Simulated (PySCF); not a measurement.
Field gradients from PBE0/pcSseg-1 densities (PySCF, non-relativistic) at GFN2-xTB geometries, isolated species, one conformer each; χzz is the principal value of largest magnitude, with Q(14N) = 0.02044 b, Q(17O) = −0.0256 b. GFN2-xTB bond lengths can be off by several hundredths of an ångström, more for odd bonds, and the gradients follow them. A larger basis could move these couplings by a tenth or more.

Question: These 14N couplings (χzz in MHz, η) are listed in rising order: (-5.517, 0.38); (-5.281, 0.39); (-4.766, 0.15); (-2.811, 0.28); (0.298, 0.66); (5.940, 0.66). Assign them to: the imine nitrogen of `CCOC/N=C\C(C)=O`; the nitrogen bonded to 2 C of `C[N+]#CCC=O`; the pyridine-type nitrogen of `[SiH3]Sc1ccon1`; the nitrile nitrogen of `CC1=C(C#N)S(=O)(=O)C=C1`; the pyrrole-type nitrogen of `CCc1cn(C2CC2)cp1`; the pyridine-type nitrogen of `CC(C)(C)c1ncccp1`.

Answer: -5.517 MHz, η 0.38: the pyridine-type nitrogen of `CC(C)(C)c1ncccp1`; -5.281 MHz, η 0.39: the imine nitrogen of `CCOC/N=C\C(C)=O`; -4.766 MHz, η 0.15: the nitrile nitrogen of `CC1=C(C#N)S(=O)(=O)C=C1`; -2.811 MHz, η 0.28: the pyrrole-type nitrogen of `CCc1cn(C2CC2)cp1`; 0.298 MHz, η 0.66: the nitrogen bonded to 2 C of `C[N+]#CCC=O`; 5.940 MHz, η 0.66: the pyridine-type nitrogen of `[SiH3]Sc1ccon1`.

Question: These 17O couplings (χzz in MHz, η) are listed in rising order: (-10.93, 0.22); (-9.855, 0.45); (-7.514, 0.21); (9.257, 0.07); (11.80, 0.42). Assign them to: O9 (ketone oxygen) in `[CH3:1][CH2:2][O:3][CH2:4]/[N:5]=[CH:6]\[C:7]([CH3:8])=[O:9]`; the ring oxygen of `[SiH3]Sc1ccon1`; O3 (acid hydroxyl oxygen) in `[O:1]=[C:2]([OH:3])[CH2:4][CH2:5][CH2:6][Cl:7]`; O7 (sulfonyl oxygen) in `[CH2:1]=[CH:2][CH2:3][C@@H:4]([F:5])[S:6](=[O:7])(=[O:8])[Cl:9]`; the amide oxygen of `CNC(=O)CCCCl`.

Answer: -10.93 MHz, η 0.22: the ring oxygen of `[SiH3]Sc1ccon1`; -9.855 MHz, η 0.45: O3 (acid hydroxyl oxygen) in `[O:1]=[C:2]([OH:3])[CH2:4][CH2:5][CH2:6][Cl:7]`; -7.514 MHz, η 0.21: O7 (sulfonyl oxygen) in `[CH2:1]=[CH:2][CH2:3][C@@H:4]([F:5])[S:6](=[O:7])(=[O:8])[Cl:9]`; 9.257 MHz, η 0.07: the amide oxygen of `CNC(=O)CCCCl`; 11.80 MHz, η 0.42: O9 (ketone oxygen) in `[CH3:1][CH2:2][O:3][CH2:4]/[N:5]=[CH:6]\[C:7]([CH3:8])=[O:9]`.

All sites together:

| nucleus | site | Vzz (au) | η | χzz (MHz) |
| --- | --- | --- | --- | --- |
| 14N | the imine nitrogen of CCOC/N=C\C(C)=O | -1.100 | 0.39 | -5.281 |
| 14N | the nitrogen bonded to 2 C of C[N+]#CCC=O | 0.062 | 0.66 | 0.298 |
| 14N | the pyridine-type nitrogen of [SiH3]Sc1ccon1 | 1.237 | 0.66 | 5.940 |
| 14N | the nitrile nitrogen of CC1=C(C#N)S(=O)(=O)C=C1 | -0.992 | 0.15 | -4.766 |
| 14N | the pyrrole-type nitrogen of CCc1cn(C2CC2)cp1 | -0.585 | 0.28 | -2.811 |
| 14N | the pyridine-type nitrogen of CC(C)(C)c1ncccp1 | -1.149 | 0.38 | -5.517 |
| 17O | O9 (ketone oxygen) in [CH3:1][CH2:2][O:3][CH2:4]/[N:5]=[CH:6]\[C:7]([CH3:8])=[O:9] | -1.961 | 0.42 | 11.80 |
| 17O | the ring oxygen of [SiH3]Sc1ccon1 | 1.817 | 0.22 | -10.93 |
| 17O | O3 (acid hydroxyl oxygen) in [O:1]=[C:2]([OH:3])[CH2:4][CH2:5][CH2:6][Cl:7] | 1.638 | 0.45 | -9.855 |
| 17O | O7 (sulfonyl oxygen) in [CH2:1]=[CH:2][CH2:3][C@@H:4]([F:5])[S:6](=[O:7])(=[O:8])[Cl:9] | 1.249 | 0.21 | -7.514 |
| 17O | the amide oxygen of CNC(=O)CCCCl | -1.539 | 0.07 | 9.257 |

Cost: 9 timed runs behind this (PBE0/pcSseg-1 NMR shielding; inputs of 12 to 22 atoms) needed 12 s to 1.9 min of wall time each (median 61 s), on one thread of various AMD EPYC, Arm Neoverse and Intel Xeon processors (where recorded). Some hosts were shared with other jobs, which can slow a run.
